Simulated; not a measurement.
Reactions of CH7AlOSi, SMILES `[AlH2][O]C[SiH3]`.

Computed with an electronic-structure code on PBE0-D4/def2-TZVP structures; ΔE is electronic, products minus reactants. CCSD(T)/CBS is the MP2 limit (def2-TZVPP, def2-QZVPP) plus CCSD(T) − MP2 in def2-TZVPP, frozen cores. This one scheme is used for every species, atoms too. DFT in def2-TZVPP. No spin–orbit coupling; open shells (•) take unrestricted orbitals. Spin–orbit coupling would lower the free atoms: a little for Al, C, O, Si. One conformer a species, not always the lowest. Close contacts that the SMILES don't draw, and that count in the energies: S···Al 2.50 Å in `[AlH2][O]CS[SiH3]`; S···Al 2.54 Å in `[AlH2][O]CS`.

| reaction | PBE-D4 (kcal/mol) | MP2/CBS(def2) (kcal/mol) |
| --- | --- | --- |
| `[AlH2][O]C[SiH3]` → `C[SiH2][AlH][OH]` | -30.0 | -29.2 |
| `[AlH2][O]C[SiH3]` + `[CH3][AlH][SH]` → `[CH3][AlH][S][SiH3]` + `C[O][AlH2]` | -18.1 | -20.4 |
| `[AlH2][O]C[SiH3]` + `CC[Si]O` → `CC[Si]O[SiH3]` + `C[O][AlH2]` | -22.2 | -27.2 |
| `[AlH2][O]C[SiH3]` + `OB(O)O` → `OB(O)OC[SiH3]` + `[OH][AlH2]` | 3.0 | 2.1 |
| `[AlH2][O]C[SiH3]` → `[CH2][SiH3]`• + `[O][AlH2]`• | 92.1 | 103.0 |
| `[AlH2][O]C[SiH3]` + `[SiH3]S` → `[AlH2][O]CS[SiH3]` + SiH₄ | -3.0 | -1.0 |
| `[AlH2][O]C[SiH3]` → `C[O][AlH2]` + `[SiH2]` | 53.7 | 56.6 |
| `[AlH2][O]C[SiH3]` + H₂S → `[AlH2][O]CS` + SiH₄ | -2.3 | 0.0 |
| `[AlH2][O]C[SiH3]` → Al• + C• + 7 H• + O• + Si• | 851.0 | 859.0 |
| `[AlH2][O]C[SiH3]` + `BNCC` → `BN([SiH3])CC` + `C[O][AlH2]` | -9.3 | -13.6 |

Give the CCSD(T)/CBS values in the same order. (Estimate.)

The program gave: -28.9, -18.9, -26.5, 2.2, 93.9, -0.4, 52.2, 0.4, 854.5, -12.5 kcal/mol.

Largest T1 diagnostic: 0.018, for `[O][AlH2]`•.

Wall times of runs on species here (3 to 15 atoms): PBE-D4/def2-TZVPP single point (20 runs), 0.2 to 6 s each on 2 to 4 threads, plus one NVIDIA H100 GPU for one of the runs; PBE0-D4/def2-TZVP vibrational analysis (16 runs), 0.9 s to 7.2 min each on 2 to 4 threads. They ran on various AMD EPYC, Arm Neoverse and Intel Xeon processors (where recorded). Some hosts and some GPUs were shared, so the times are rough. The program was a development build.
